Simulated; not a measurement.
Computed with an electronic-structure code on PBE0-D4/def2-TZVP structures; ΔE is electronic, products minus reactants. CCSD(T)/CBS adds triple-zeta CCSD(T) − MP2 to the extrapolated MP2 energy (def2 sets, frozen cores). This one scheme is used for every species. Functionals use def2-TZVPP. B3LYP here is the variant with VWN-RPA as its local correlation; programs differ in this. For Se outer-core shells are correlated without core-valence functions, which leaves a few kJ/mol of doubt a bond. Scalar relativity is left out up to krypton. One conformer a species, not always the lowest.

`BN=C` + `C#C[SeH]` → `C=NB[SeH]` + acetylene  (formal exchange of groups at a B–H bond)

```
             level  ΔE (kJ/mol)  difference from CCSD(T)/CBS
           BLYP-D4        -88.1                         12.9
         r2SCAN-D4        -95.5                          5.5
          B3LYP-D4        -92.3                          8.7
        r2SCANh-D4        -96.9                          4.1
              BLYP        -85.3                         15.7
             BHLYP        -95.1                          5.9
           LC-ωPBE        -94.5                          6.5
      MP2/def2-SVP       -103.4                         -2.4
CCSD(T)/def2-TZVPP        -96.4                          4.6
    MP2/def2-QZVPP       -100.3                          0.7
       CCSD(T)/CBS       -101.0                            0
```

Largest T1 diagnostic among the species: 0.016.

Leaving LDA and LC-ωPBE aside and taking each functional with its dispersion term where it has one, the values, not all of them listed here, spread over 10.7 kJ/mol, from r2SCAN0-D4 to BLYP-D4. From r2SCAN to r2SCAN0 (25 % exact exchange), in def2-TZVPP and without D4, ΔE moves by −3.3 kJ/mol.

CCSD(T)/CBS has its own doubt, a few kJ/mol and more with outer-core shells, so smaller differences from it don't rank the levels.

Wall times of runs on species here (4 to 8 atoms): BLYP-D4/def2-TZVPP single point (4 runs), 0.35 to 3 s each; PBE0-D4/def2-TZVPP single point (4 runs), 0.4 to 5.5 s each; r2SCANh-D4/def2-TZVPP single point (4 runs), 0.6 to 8.5 s each; r2SCAN-D4/def2-TZVPP single point (4 runs), 0.65 to 6.5 s each; CCSD(T)/def2-QZVPP single point, 10 s; PBE0-D4/def2-TZVP vibrational analysis (4 runs), 6 s to 2.5 min each. They ran on 2 threads of AMD EPYC 7B13 or Arm Neoverse V1 (where recorded). Some hosts were shared with other jobs. The program was a development build.
